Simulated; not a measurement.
Values are calculated unless marked as measured or tabulated.
Species: Fe I. Configuration: [Ar] 3d6 4s2. Level of theory: Dirac Kohn-Sham, PBE, spin-unpolarised, spherical densities, finite nucleus; open shells fill j = l - 1/2 first; Fermi nuclear charge, rms radius 3.7377 fm (a radial shooting solver on a logarithmic mesh with Libxc functionals).

Normalised radial functions P(r) = r R(r) (large component), r in bohr:

r	3p3/2
0.004363	0.0036
0.004998	0.0047
0.005726	0.0061
0.006561	0.0079
0.007516	0.0102
0.008611	0.0132
0.009866	0.0171
0.0113	0.0220
0.01295	0.0282
0.01484	0.0360
0.017	0.0460
0.01947	0.0583
0.02231	0.0737
0.02556	0.0927
0.02929	0.1159
0.03355	0.1438
0.03844	0.1770
0.04404	0.2159
0.05045	0.2607
0.05781	0.3109
0.06623	0.3657
0.07587	0.4232
0.08693	0.4805
0.09959	0.5334
0.1141	0.5764
0.1307	0.6027
0.1498	0.6042
0.1716	0.5730
0.1966	0.5015
0.2252	0.3850
0.258	0.2221
0.2956	0.0174
0.3387	-0.2186
0.388	-0.4684
0.4446	-0.7100
0.5093	-0.9191
0.5835	-1.0722
0.6685	-1.1522
0.7659	-1.1525
0.8775	-1.0789
1.005	-0.9474
1.152	-0.7808
1.32	-0.6032
1.512	-0.4357
1.732	-0.2930
1.984	-0.1825
2.274	-0.1045
2.605	-0.0545
2.984	-0.0255
3.419	-0.0106
3.917	-0.0038
4.488	-0.0012
5.141	-0.0003
5.89	-0.0001
6.749	0.0000
7.732	0.0000
8.858	0.0000
10.15	0.0000

3p3/2: eigenvalue -59.483 eV, 1 radial node at r = 0.299 bohr, <r> = 0.861 bohr, 90 % of the charge inside 1.33 bohr.

Run time: the calculation behind this took 0.1 s on one thread (processor not recorded).
